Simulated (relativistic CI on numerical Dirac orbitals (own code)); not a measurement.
**Fm3+: 5f valence photoemission**

Computed with this model: Dirac-Coulomb-Breit CI, orbitals from a KLI potential per configuration, model QED, valence Slater integrals scaled by 0.8, multiplet model of photoemission in the sudden approximation; configurations [Rn] 5f11 → [Rn] 5f10; 300 K; Lorentzian 0.2 eV and Gaussian 0.3 eV FWHM. Energies are those of the free ion, without screening or charge transfer. The energies are binding energies and can lie tens of eV above those of solids. S is read from ⟨S²⟩ = S(S + 1).

Field parameters in Wybourne normalisation. The field is a parameter set, without covalency.

free ion: ground-state S = 1.42, centroid 40.00 eV. Peaks (eV, height): 37.6 (100), 39.2 (54), 40.3 (61), 41.1 (77), 41.8 (65), 42.5 (8).

C2v, B20 = 1620, B22 = 450, B40 = 950, B42 = -1170, B44 = 1980, B60 = -1300, B62 = 300, B64 = -390, B66 = 1540 cm⁻¹: ground-state S = 1.42, centroid 40.01 eV. Peaks (eV, height): 37.7 (100), 39.2 (59), 40.4 (65), 41.2 (79), 41.8 (61).

D3d, B20 = 4020, B40 = -1600, B43 = 1440, B60 = 810, B63 = -90, B66 = 370 cm⁻¹: ground-state S = 1.41, centroid 40.01 eV. Peaks (eV, height): 37.7 (100), 39.2 (59), 40.4 (59), 41.2 (73), 41.7 (63).

Strongest unbroadened transitions for D3d, B20 = 4020, B40 = -1600, B43 = 1440, B60 = 810, B63 = -90, B66 = 370 cm⁻¹:

```tsv
Energy (eV)	Relative strength
37.66	23.9
37.67	43.7
37.69	100.0
37.70	52.2
37.71	39.9
37.72	45.7
39.11	24.0
39.27	28.7
39.28	24.6
39.57	30.9
40.33	28.6
40.34	22.8
41.13	34.2
41.14	39.1
41.15	24.5
41.16	27.9
41.72	81.3
41.74	30.7
```
